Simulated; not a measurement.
Reaction (formal hydrolysis of a B–C bond): `BCBCC#C` + H₂O → `BCBO` + `C#CC`

Isolated molecules relaxed with PBE0-D4/def2-TZVP; ΔE leaves out vibrations. CCSD(T)/CBS adds triple-zeta CCSD(T) − MP2 to the extrapolated MP2 energy (def2 sets, frozen cores). This one scheme is used for every species. DFT in def2-TZVPP. Each species was taken in one conformer, which may not be the lowest.

`BCBCC#C`:

```xyz
14

B     0.143   -0.156    1.279
C     1.159    0.754    0.286
B     0.905   -0.179   -0.856
C    -0.514    0.008   -1.651
C    -1.254   -0.245   -0.467
C    -1.551   -0.424    0.720
H     0.528   -1.257    1.566
H    -0.174    0.571    2.189
H     0.760    1.767    0.256
H     2.140    0.721    0.758
H     1.505   -1.191   -1.062
H    -0.679    1.012   -2.044
H    -0.655   -0.754   -2.417
H    -2.312   -0.628    1.443
```

H₂O:

Cartesian coordinates in Å:
```
O -0.341 -0.108 -0.154
H 0.088 -0.468 0.625
H 0.253 0.576 -0.471
```

`BCBO`:

```xyz
10

B     0.329    1.037    1.024
C    -0.526    0.445   -0.118
B    -0.122   -1.073   -0.272
O     0.582   -1.542   -1.326
H     1.245    1.774    0.796
H     0.117    0.726    2.161
H    -0.443    0.985   -1.065
H    -1.573    0.397    0.212
H    -0.422   -1.886    0.556
H     0.813   -0.863   -1.968
```

`C#CC`:

```xyz
7

C     0.949    0.690    1.230
C     0.279    0.203    0.362
C    -0.530   -0.385   -0.687
H     1.543    1.122    2.000
H    -0.174   -0.077   -1.673
H    -0.494   -1.476   -0.641
H    -1.574   -0.077   -0.593
```

CCSD(T)/CBS gives -32.2 kcal/mol.

Q: Another level gave -29.6 kcal/mol. Which?
A. r2SCAN/def2-TZVPP
B. ωB97M-V/def2-TZVPP
C. revPBE/def2-TZVPP
D. revPBE-D4/def2-TZVPP

A: C. revPBE -29.6, r2SCAN -28.2, ωB97M-V -32.5, revPBE-D4 -22.4 kcal/mol.

Q: What do rigid-rotor, harmonic-oscillator terms from PBE0-D4/def2-TZVP frequencies (298.15 K, 1 bar) make of the CCSD(T)/CBS value? (Estimate.)

A: the program gave: ΔZPE = +0.8 kcal/mol, ΔH = -31.4 kcal/mol, ΔS = 35 J/(mol·K), ΔG = -33.9 kcal/mol.

Largest T1 diagnostic among the species: 0.016.

In def2-TZVPP, CCSD(T) changes the Hartree–Fock value by +22.2 kcal/mol (the triples alone add +4.0 kcal/mol) and MP2 changes it by +24.8 kcal/mol. From PBE to PBE0 (25 % exact exchange), in def2-TZVPP and without D4, ΔE moves by −2.6 kcal/mol.

CCSD(T)/CBS has its own doubt, a few kJ/mol and more with outer-core shells, so smaller differences from it don't rank the levels.

Wall-clock times of runs on species here (3 to 14 atoms): revPBE-D4/def2-TZVPP single point (4 runs), 0.2 to 2.6 s each; PBE-D4/def2-TZVPP single point (4 runs), 0.25 to 3.4 s each; B97M-V/def2-TZVPP single point (4 runs), 0.55 to 12 s each; wB97M-V/def2-TZVPP single point (4 runs), 0.55 to 14 s each; CCSD(T)/def2-TZVPP single point (4 runs), 0.3 s to 15 min each; PBE0-D4/def2-TZVP vibrational analysis (4 runs), 0.8 s to 4.3 min each. They ran on 2 to 4 threads of Arm Neoverse V1 or Arm Neoverse V2 (where recorded). Some hosts were shared with other jobs. The program was a development build.
